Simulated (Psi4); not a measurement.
C₄H₉BO₂ (SMILES CB1C[C@H](CO)O1), singlet, at a GFN2-xTB geometry, with bond 12-3 at 1.6 times its length; Psi4 with SVWN/STO-3G.

Here is a job for Psi4.
```
memory 2 GB

molecule mol {
0 1
  C     2.897677    0.663430    0.253230
  B     1.423535    0.187833   -0.020062
  C     0.229044    0.524139   -1.025584
  C    -0.433925   -0.597021   -0.197686
  C    -1.662626   -0.193462    0.612463
  O    -2.793024   -0.012397   -0.202036
  O     0.717456   -0.777658    0.635620
  H     3.346128    0.134699    1.088925
  H     2.933092    1.728838    0.469818
  H     3.526070    0.505596   -0.620611
  H    -0.269213    1.487466   -0.932677
  H     0.400807    0.154516   -2.716371
  H    -0.639693   -1.514908   -0.757897
  H    -1.917931   -0.985847    1.319543
  H    -1.431325    0.719951    1.181143
  H    -2.577675    0.629843   -0.888815
}

set basis sto-3g
set reference rks
set df_basis_scf def2-universal-jkfit

energy('svwn')
print_variables()
```

Output, abridged:

```
   => Loading Basis Set <=

    Name: STO-3G
    Role: ORBITAL
    Keyword: BASIS

         ---------------------------------------------------------
                                   SCF
               by Justin Turney, Rob Parrish, Andy Simmonett
                          and Daniel G. A. Smith
                              RKS Reference
         ---------------------------------------------------------

  ==> Geometry <==

    Molecular point group: c1
    Full point group: C1

    Geometry (in Angstrom), charge = 0, multiplicity = 1:

       Center              X                  Y                   Z               Mass
    ------------   -----------------  -----------------  -----------------  -----------------
         C            2.915342002727     0.692623539195     0.247715098706    12.000000000000
         B            1.441200002727     0.217026539195    -0.025576901294    11.009305360000
         C            0.246709002727     0.553332539195    -1.031098901294    12.000000000000
         C           -0.416259997273    -0.567827460805    -0.203200901294    12.000000000000
         C           -1.644960997273    -0.164268460805     0.606948098706    12.000000000000
         O           -2.775358997273     0.016796539195    -0.207550901294    15.994914619570
         O            0.735121002727    -0.748464460805     0.630105098706    15.994914619570
         H            3.363793002727     0.163892539195     1.083410098706     1.007825032230
         H            2.950757002727     1.758031539195     0.464303098706     1.007825032230
         H            3.543735002727     0.534789539195    -0.626125901294     1.007825032230
         H           -0.251547997273     1.516659539195    -0.938191901294     1.007825032230
         H            0.418472002727     0.183709539195    -2.721885901294     1.007825032230
         H           -0.622027997273    -1.485714460805    -0.763411901294     1.007825032230
         H           -1.900265997273    -0.956653460805     1.314028098706     1.007825032230
         H           -1.413659997273     0.749144539195     1.175628098706     1.007825032230
         H           -2.560009997273     0.659036539195    -0.894329901294     1.007825032230

  Running in c1 symmetry.

  Rotational constants: A =      0.24337  B =      0.04672  C =      0.04304 [cm^-1]
  Rotational constants: A =   7296.08176  B =   1400.51006  C =   1290.41527 [MHz]
  Nuclear repulsion =  292.918783682228650

  Charge       = 0
  Multiplicity = 1
  Electrons    = 54
  Nalpha       = 27
  Nbeta        = 27

  ==> Algorithm <==

  SCF Algorithm Type is DF.
  DIIS enabled.
  MOM disabled.
  Fractional occupation disabled.
  Guess Type is SAD.
  Energy threshold   = 1.00e-06
  Density threshold  = 1.00e-06
  Integral threshold = 1.00e-12

  ==> Primary Basis <==

  Basis Set: STO-3G
    Blend: STO-3G
    Number of shells: 30
    Number of basis functions: 44
    Number of Cartesian functions: 44
    Spherical Harmonics?: true
    Max angular momentum: 1

  ==> DFT Potential <==

   => LibXC <=

    Version 7.1.2
    S. Lehtola, C. Steigemann, M. J. T. Oliveira, and M. A. L. Marques,  SoftwareX 7, 1–5 (2018) (10.1016/j.softx.2017.11.002)

   => Composite Functional: SVWN <=

    Slater exchange
    Vosko, Wilk & Nusair (VWN5_RPA)
    P. A. M. Dirac,  Math. Proc. Cambridge Philos. Soc. 26, 376 (1930) (10.1017/S0305004100016108)
    F. Bloch,  Z. Phys. 57, 545 (1929) (10.1007/BF01340281)
    S. H. Vosko, L. Wilk, and M. Nusair,  Can. J. Phys. 58, 1200 (1980) (10.1139/p80-159)

    Deriv               =              1
    GGA                 =          FALSE
    Meta                =          FALSE

    Exchange Hybrid     =          FALSE
    MP2 Hybrid          =          FALSE

   => Exchange Functionals <=

    1.0000         XC_LDA_X

   => Correlation Functionals <=

    1.0000   XC_LDA_C_VWN_RPA

   => LibXC Density Thresholds  <==

    XC_LDA_C_VWN_RPA:  1.00E-15
    XC_LDA_X:  1.00E-15

[...]
  Using in-core AOs.

  ==> MemDFJK: Density-Fitted J/K Matrices <==

    J tasked:                   Yes
    K tasked:                    No
    wK tasked:                   No
    Algorithm:                 Core
    Schwarz Cutoff:           1E-12
    Mask sparsity (%):       1.7562
    Fitting Condition:        1E-10

   => Auxiliary Basis Set <=

  Basis Set: DEF2-UNIVERSAL-JKFIT
    Blend: DEF2-UNIVERSAL-JKFIT
    Number of shells: 229
    Number of basis functions: 691
    Number of Cartesian functions: 811
    Spherical Harmonics?: true
    Max angular momentum: 4

  Minimum eigenvalue in the overlap matrix is 2.1033096359E-01.
  Reciprocal condition number of the overlap matrix is 8.2385196473E-02.
    Using symmetric orthogonalization.

  ==> Pre-Iterations <==

  SCF Guess: Superposition of Atomic Densities via on-the-fly atomic UHF (no occupation information).

   -------------------------
    Irrep   Nso     Nmo
   -------------------------
     A         44      44
   -------------------------
    Total      44      44
   -------------------------

  ==> Iterations <==

                           Total Energy        Delta E     RMS |[F,P]|

   @DF-RKS iter SAD:  -324.02466182443368   -3.24025e+02   0.00000e+00
   @DF-RKS iter   1:  -326.92804072188051   -2.90338e+00   5.36516e-03 DIIS/ADIIS
   @DF-RKS iter   2:  -326.89179097047952    3.62498e-02   8.04897e-03 DIIS/ADIIS
   @DF-RKS iter   3:  -326.96349771551229   -7.17067e-02   9.93287e-04 DIIS/ADIIS
   @DF-RKS iter   4:  -326.96389869271377   -4.00977e-04   8.11550e-04 DIIS/ADIIS
   @DF-RKS iter   5:  -326.96467844201896   -7.79749e-04   1.02151e-04 DIIS/ADIIS
   @DF-RKS iter   6:  -326.96469082884676   -1.23868e-05   2.51794e-05 DIIS
   @DF-RKS iter   7:  -326.96469128251533   -4.53669e-07   1.67306e-05 DIIS
   @DF-RKS iter   8:  -326.96469172473206   -4.42217e-07   1.96219e-06 DIIS
   @DF-RKS iter   9:  -326.96469173140707   -6.67501e-09   2.81939e-07 DIIS
  Energy and wave function converged.

  ==> Post-Iterations <==

   Electrons on quadrature grid:
      Ntotal   =   54.0000695265 ; deviation = 6.953e-05

    Orbital Energies [Eh]
    ---------------------

    Doubly Occupied:

[...]
    Virtual:

[...]
    Final Occupation by Irrep:
              A
    DOCC [    27 ]
    NA   [    27 ]
    NB   [    27 ]

  @DF-RKS Final Energy:  -326.96469173140707

   => Energetics <=

    Nuclear Repulsion Energy =            292.9187836822286499
    One-Electron Energy =               -1029.7546431960456630
    Two-Electron Energy =                 454.4797837116529990
    DFT Exchange-Correlation Energy =     -44.6086159292430722
    Empirical Dispersion Energy =           0.0000000000000000
    VV10 Nonlocal Energy =                  0.0000000000000000
    Total Energy =                       -326.9646917314070720

Computation Completed

Properties will be evaluated at   0.000000,   0.000000,   0.000000 [a0]

Properties computed using the SCF density matrix

 Multipole Moments:

 ------------------------------------------------------------------------------------
     Multipole            Electronic (a.u.)      Nuclear  (a.u.)        Total (a.u.)
 ------------------------------------------------------------------------------------

 L = 1.  Multiply by 2.5417464519 to convert [e a0] to [Debye]
 Dipole X            :         -1.8688697            1.9243481            0.0554784
 Dipole Y            :         -2.4106115            2.7171354            0.3065239
 Dipole Z            :          1.5210667           -1.7609350           -0.2398683
 Magnitude           :                                                    0.3931559

 ------------------------------------------------------------------------------------

  Variable Map:
  ----------------------------------------------------------------------------
[...]
  Array Variable Map:
  ----------------------------------------------------------------------------
[...]
[...]
```
